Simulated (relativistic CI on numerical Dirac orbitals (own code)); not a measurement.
Radial Dirac CI calculation of Pu I.

Command:

```sh
python run_levels.py task.json out
```

Input:

```
atom Pu  Z=94  charge=0  electrons=94
nucleus A=244  rms_radius_fm=5.8948
hamiltonian dirac-coulomb  breit=on  qed=on  c_scale=1
orbitals kli  potential=per-configuration
slater_scale 1
correlation none
mixing on
grid step=0.0125 r_max=323.6
scf mixing=0.4 start=green max_iterations=60 tolerance=2e-08 node_fill=50
configurations
  [Rn] 5f6 7s2
end
```

Output:

```
SCF 1: [Rn] 5f6 7s2
 iter      energy (Ha)   residual   last orbital (Ha)
    1    -29638.126547   2.45e+00     -0.21951
    2    -29641.726165   1.63e+00     -0.14558
    3    -29654.676233   8.34e-01     -0.35638
    4    -29653.643002   3.34e-01     -0.36055
    5    -29653.770472   2.08e-01     -0.34265
    6    -29653.316955   3.52e-02     -0.31841
    7    -29653.382863   3.20e-02     -0.30825
    8    -29653.364306   1.51e-02     -0.29696
    9    -29653.382281   1.63e-02     -0.29153
   10    -29653.376987   6.13e-03     -0.28052
   11    -29653.372859   2.78e-03     -0.27120
   12    -29653.379412   1.68e-04     -0.27169
   13    -29653.379144   8.37e-05     -0.27171
   14    -29653.379017   2.11e-06     -0.27169
   15    -29653.379017   1.52e-06     -0.27169
   16    -29653.379016   1.52e-07     -0.27169
   17    -29653.379016   3.41e-08     -0.27169
   18    -29653.379016   2.65e-08     -0.27169
   19    -29653.379016   5.04e-09     -0.27169
orbital energies (Ha): 5d3/2 -3.8675  5d5/2 -3.5519  6s -1.8394  6p1/2 -1.1678  6p3/2 -0.8220  7s -0.2717  5f5/2 -0.1335  5f7/2 -0.1067
configuration averages (Ha): Dirac-Coulomb, Breit, QED
  5f6                         -29653.379016   40.190737   28.617690
levels: no., configuration, term, J, E (cm-1), weight
   1 5f6                    5D   0                0.0  0.42
   2 5f6                    5D   1            11442.0  0.51
   3 5f6                    7F   2            18654.3  0.44
   4 5f6                    3H   6            21973.7  0.20
   5 5f6                    7F   3            22708.8  0.39
   6 5f6                    7F   4            25459.3  0.31
   7 5f6                    5G   5            26474.1  0.22
   8 5f6                    7F   0            26906.6  0.60
   9 5f6                    3F   2            31335.1  0.26
  10 5f6                    5G   6            32781.1  0.25
  11 5f6                    7F   3            33698.9  0.28
  12 5f6                    7F   1            34100.8  0.38
  13 5f6                    7F   4            36190.7  0.31
  14 5f6                    5L   7            36900.9  0.36
lowest total energy -29584.926956 Ha
end: converged
```

Against the reference input this run has: node fill of the KLI weights 50. The reference run ends at -29586.640726 Ha with Breit and QED terms. The iteration limit was 60 against 150. This setting is bad on purpose; its numbers may not be properties of the ion.

With so few configurations and no correlation, terms lie too far apart (by 10 to 50 % or more near neutrality), their order can be wrong, and levels of other configurations are missing. Terms and fine structure of an open d or f shell near neutrality can be off by tens of per cent either way.

Run time about 0.44 s of CPU on one thread of Neoverse-N1 (shared host).
